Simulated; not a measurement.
Spin states of [tetraantimony]+, started from a rough parent molecule geometry. Each multiplicity (2, 4) was relaxed separately from this start (or a copy with other small noise):

```xyz
4

Sb     1.5978    -0.1759    -0.4810
Sb    -0.9152    -1.2455    -0.7063
Sb    -0.0886    -0.1144     1.6861
Sb    -0.5940     1.5358    -0.4988
```

Charge 1. Energies are electronic, without zero-point terms. Only these multiplicities were tried. The multiplicity alone is fixed; the spatial state is the one that the search reached.

### Question
Which multiplicity is lowest with PBE0/def2-TZVP with def2 ECPs (unrestricted), and by how much?

### Answer
Doublet < quartet. The doublet lies lowest; the quartet follows 34.2 kcal/mol above it.

| state | ΔE (kcal/mol) | <S²> | point group | bonding | Hessian |
|---|---|---|---|---|---|
| doublet | 0.0 | 0.76 | D2d | same bonds | minimum |
| quartet | 34.2 | 3.77 | C2v | lost Sb–Sb (bonds: 5 Sb–Sb) | minimum |

- doublet: Bond lengths (Å): Sb1–Sb2 2.779, Sb1–Sb3 3.010, Sb1–Sb4 2.779, Sb2–Sb3 2.779, Sb2–Sb4 3.010, Sb3–Sb4 2.779; angles (°): Sb2–Sb1–Sb3 57.2, Sb2–Sb1–Sb4 65.6, Sb3–Sb1–Sb4 57.2, Sb1–Sb2–Sb3 65.6, Sb1–Sb2–Sb4 57.2, Sb3–Sb2–Sb4 57.2, Sb1–Sb3–Sb2 57.2, Sb1–Sb3–Sb4 57.2 (the first ones only).
- quartet: Bonds (Å): Sb1–Sb2 2.842, Sb1–Sb3 2.842, Sb1–Sb4 2.772, Sb2–Sb4 2.842, Sb3–Sb4 2.842; angles (°): Sb2–Sb1–Sb3 97.4, Sb2–Sb1–Sb4 60.8, Sb3–Sb1–Sb4 60.8, Sb1–Sb2–Sb4 58.4, Sb1–Sb3–Sb4 58.4, Sb1–Sb4–Sb2 60.8, Sb1–Sb4–Sb3 60.8, Sb2–Sb4–Sb3 97.4.

Spin–orbit coupling is left out, which matters for heavy atoms.
